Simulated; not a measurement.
Consider the formal exchange of groups at a C–C bond: `[F][In]([F])[O]CC(F)(F)F` + CH₄ → `CC[O][In]([F])[F]` + trifluoromethane.

Computed with an electronic-structure code on PBE0-D4/def2-TZVP structures; ΔE is electronic, products minus reactants. CCSD(T)/CBS adds triple-zeta CCSD(T) − MP2 to the extrapolated MP2 energy (def2 sets, frozen cores). This one scheme is used for every species. Functionals use def2-TZVPP. B3LYP here is the variant with VWN-RPA as its local correlation; programs differ in this. def2 core potentials past Kr. For In outer-core shells are correlated without core-valence functions, which leaves a few kJ/mol of doubt a bond. Each species was taken in one conformer, which may not be the lowest. Close contacts that the SMILES don't draw, and that count in the energies: F···In 2.52 Å in `[F][In]([F])[O]CC(F)(F)F`.

| level | ΔE (eV) |
| --- | --- |
| r2SCAN0-D4 | 0.40 |
| B3LYP | 0.26 |
| HF/def2-SVP | 0.43 |
| MP2/def2-TZVPP | 0.29 |

Question: What does CCSD(T)/CBS give? (An estimate is asked.)

Answer: Computed: +0.35 eV. The listed levels differ from it by 0.05, -0.09, 0.08, -0.06 eV.

Largest T1 diagnostic among the species: 0.017.

Leaving LDA and LC-ωPBE aside and taking each functional with its dispersion term where it has one, the values, not all of them listed here, spread over 0.15 eV, from revPBE-D4 to B97M-V. LDA lies +0.11 eV from PBE without D4. From BLYP to BHLYP (50 % exact exchange), in def2-TZVPP and without D4, ΔE moves by +0.12 eV. The D4 term adds +0.04 eV with B3LYP and +0.02 eV with PBE0; it sums over pairs of atoms, weighted by their polarisabilities, and B3LYP, whose exchange is more repulsive, gets the larger term.

CCSD(T)/CBS has its own doubt, a few kJ/mol and more with outer-core shells, so smaller differences from it don't rank the levels.

Wall-clock times of runs on species here (5 to 11 atoms): revPBE-D4/def2-TZVPP single point (4 runs), 0.25 to 2.6 s each on 2 to 4 threads, plus one NVIDIA H100 GPU for one of the runs; PBE0-D4/def2-TZVP vibrational analysis (4 runs), 1.7 s to 3.6 min each on 2 to 4 threads, plus one NVIDIA H100 GPU for one of the runs. They ran on AMD EPYC 7R13 or Arm Neoverse V2 (where recorded). Some hosts and some GPUs were shared, so the times are rough. The program was a development build.
